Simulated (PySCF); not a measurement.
Zr(C5H4CN)Cl3: computed shieldings and shifts

Zr(C5H4CN)Cl3, C6H4Cl3NZr, point group C1.

Bonds: Zr1-C2 2.509 Å, Zr1-C5 2.517 Å, Zr1-C6 2.508 Å, Zr1-C7 2.511 Å, Zr1-C8 2.520 Å, Zr1-Cl13 2.344 Å, Zr1-Cl14 2.343 Å, Zr1-Cl15 2.343 Å, C2-C3 1.424 Å, C2-C5 1.426 Å, C2-C8 1.426 Å, C3-N4 1.159 Å, C5-C6 1.408 Å, C6-C7 1.421 Å, C7-C8 1.408 Å. C5 carries H9; C6 carries H10; C7 carries H11; C8 carries H12.

GIAO calculations in PySCF 2.14 on the PBE0-D3(BJ)/def2-SVP structure: isolated species, scalar relativity only through the core potential, equivalent atoms averaged; basis pcSseg-1 (def2-TZVP on Zr).

(1) Give the isotropic shieldings (ppm) with KT2, PBE0.

(2) And the chemical shifts, against references computed in the same way?

(3) Which part of the shielding of Cl13/Cl14/Cl15 depends on the functional?

Results:

(1) 
| atoms | environment | KT2 | PBE0 |
| --- | --- | --- | --- |
| Cl13/Cl14/Cl15 | chlorine bonded to Zr | 406 | 442 |
| N4 | nitrogen bonded to C | -47.4 | -69.6 |
| C5/C8 | carbon bonded to 2 C, Zr, H | 67.3 | 58.4 |
| C6/C7 | carbon bonded to 2 C, Zr, H | 71.9 | 63.8 |
| C3 | carbon bonded to C, N | 75.5 | 67.1 |
| C2 | carbon bonded to 3 C, Zr | 88.6 | 81.8 |
| H9/H12 | hydrogen on a carbon bonded to 2 C, Zr | 24.41 | 24.26 |
| H10/H11 | hydrogen on a carbon bonded to 2 C, Zr | 24.81 | 24.69 |
| HOMO–LUMO gap (eV) | – | 3.73 | 5.62 |

(2) 
```tsv
atoms	nucleus, reference	KT2	PBE0
Cl13/Cl14/Cl15	³⁵Cl, HCl	537	502
N4	¹⁵N, NH3	311.7	335.2
C5/C8	¹³C, TMS	116.0	126.0
C6/C7	¹³C, TMS	111.3	120.7
C3	¹³C, TMS	107.8	117.3
C2	¹³C, TMS	94.6	102.6
H9/H12	¹H, TMS	6.77	7.01
H10/H11	¹H, TMS	6.37	6.57
```

(3) Diamagnetic: KT2 1151, PBE0 1149 ppm; paramagnetic: KT2 -745, PBE0 -707 ppm. The diamagnetic part, set mainly by inner electrons, hardly moves; the paramagnetic part goes with low-lying magnetically allowed excitations and carries the spread.

Zr is described by an effective core potential, so it has no shielding of its own here; spin–orbit effects on the atoms bonded to it, which can be large, are absent, and the values of these neighbours are rough. The averaged Cl atoms aren't alike in the static structure (σ from 390 to 416 ppm); the average presumes fast exchange among these sites. Experimental scales use liquid or dissolved standards, which lie at an offset from isolated NH3 (liquid NH3: subtract about 20 ppm). Unscaled 15N shifts of sp2 nitrogen come out 20 to 40 ppm too high even then.

Wall-clock times with 15 atoms in the input: PBE0/pcSseg-1 Zr:def2-TZVP NMR shielding, 91 s; KT2/pcSseg-1 Zr:def2-TZVP NMR shielding, 1.7 min. They ran on one thread of Arm Neoverse V1. Each time covers all that its run computed. The hosts were shared with other jobs.
